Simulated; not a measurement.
`N[SiH2]C(F)F`. The species carries charge 0 and has multiplicity 1.

Cartesian coordinates in Å:
```
N -0.136 0.237 -1.632
Si -0.394 0.611 0.014
C 0.360 -0.789 1.085
F 1.700 -0.897 0.810
F 0.242 -0.495 2.414
H 0.782 0.238 -2.045
H -0.860 0.367 -2.317
H 0.245 1.861 0.504
H -1.860 0.650 0.240
H -0.078 -1.782 0.928
```

Q: List the harmonic frequencies (cm⁻¹, unscaled) at PBE0-D4/def2-TZVP. (Estimate.)

A: The calculation gave: 55, 85, 163, 271, 307, 322, 495, 570, 650, 770, 840, 879, 912, 944, 1059, 1127, 1336, 1354, 1580, 2214, 2242, 3048, 3624, 3721.

Q: Is this a minimum?

A: Yes, all 24 modes are real.

Q: Give the ideal-gas thermochemistry at 298.15 K and 1 bar (rigid rotor, harmonic oscillator; point group C1, symmetry number 1).

A: Zero-point energy 170.9 kJ/mol; H(298) − E = 192.3 kJ/mol; entropy 351.6 J/(mol·K), of which translation 165.9, rotation 111.5, vibration 74.2; G(298) − E = 87.5 kJ/mol. Modes under 100 cm⁻¹ are hindered rotations or soft bends, so the harmonic entropy is rough.

Wall times of runs on this molecule (10 atoms): PBE0-D4/def2-TZVP relaxation, 43 s; PBE0-D4/def2-TZVP vibrational analysis, 98 s. They ran on 4 threads of AMD EPYC 7B13. The hosts were shared, so the times are rough. The program was a development build.
